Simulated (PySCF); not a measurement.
C2H4Cl2 (SMILES CC(Cl)Cl), singlet, geometry from GFN2-xTB.

Input for PySCF:
```python
from pyscf import gto, scf, ci

mol = gto.Mole()
mol.atom = '''
    C    -1.614984   -0.561330    0.305070
    C    -0.178735   -0.140469    0.510168
    Cl    0.918676   -1.178009   -0.437013
    Cl    0.053482    1.555517    0.012515
    H    -1.889725   -0.475870   -0.743393
    H    -1.741539   -1.594524    0.620602
    H    -2.270123    0.075505    0.895238
    H     0.136999   -0.211960    1.552579
'''
mol.basis = 'cc-pvdz'
mol.charge = 0
mol.spin = 0
mol.verbose = 4
mol.max_memory = 1800
mol.build()

mf = scf.RHF(mol)
mf.kernel()

myci = ci.CISD(mf, frozen=12)
myci.kernel()
print('E(CISD) = %.10f' % myci.e_tot)
```

Task: What does this run give for the number of basis functions, SCF-reference HOMO energy, nuclear repulsion energy, SCF-reference dipole moment?

Result: 
```
Property                           Value
---------------------------  -----------
number of basis functions             84
SCF-reference HOMO energy      -11.83 eV
nuclear repulsion energy     209.7076 Eh
SCF-reference dipole moment       2.36 D
```
